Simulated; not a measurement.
Reactions of C$_{2}$H$_{7}$NOSn (`CO[C](=N)[SnH3]`).

Program: an electronic-structure code. Geometries: PBE0-D4/def2-TZVP. ΔE: electronic, gas phase. CCSD(T)/CBS adds triple-zeta CCSD(T) − MP2 to the extrapolated MP2 energy (def2 sets, frozen cores). This one scheme is used for every species. Elements past krypton have def2 core potentials. For Sn outer-core shells are correlated without core-valence functions, which leaves a few kJ/mol of doubt a bond. Each species was taken in one conformer, which may not be the lowest.

Q: Order these by ΔE at CCSD(T)/CBS, lowest first. (Best estimate.)
A. `CO[C](=N)[SnH3]` + `CCN` → `CC[NH][SnH3]` + `COC=N`
B. `CO[C](=N)[SnH3]` + `OCF` → `FC[O][SnH3]` + `COC=N`
C. `CO[C](=N)[SnH3]` + `C=N` → `C=NC(=N)OC` + `[SnH4]`
D. `CO[C](=N)[SnH3]` + `C#CN` → `C#C[NH][SnH3]` + `COC=N`
E. `CO[C](=N)[SnH3]` + `[CH3][Al]([CH3])[Cl]` → `[CH3][Al]([CH3])[SnH3]` + `COC(=N)Cl`
F. `CO[C](=N)[SnH3]` + `O[SiH2][SiH3]` → `[SiH3][SiH2][O][SnH3]` + `COC=N`

A: F (-75.3 kJ/mol), B (-60.3 kJ/mol), D (-43.0 kJ/mol), A (-27.5 kJ/mol), C (-12.3 kJ/mol), E (+166.7 kJ/mol).

Largest T1 diagnostic: 0.014, for `C=NC(=N)OC`.

Wall-clock times of runs on species here (5 to 13 atoms): PBE0-D4/def2-TZVP relaxation (16 runs), 2.6 s to 3.1 min each; PBE0-D4/def2-TZVP vibrational analysis (13 runs), 11 s to 3.5 min each. They ran on 2 to 4 threads of various AMD EPYC, Arm Neoverse and Intel Xeon processors (where recorded). Some hosts were shared, and the program was a development build.
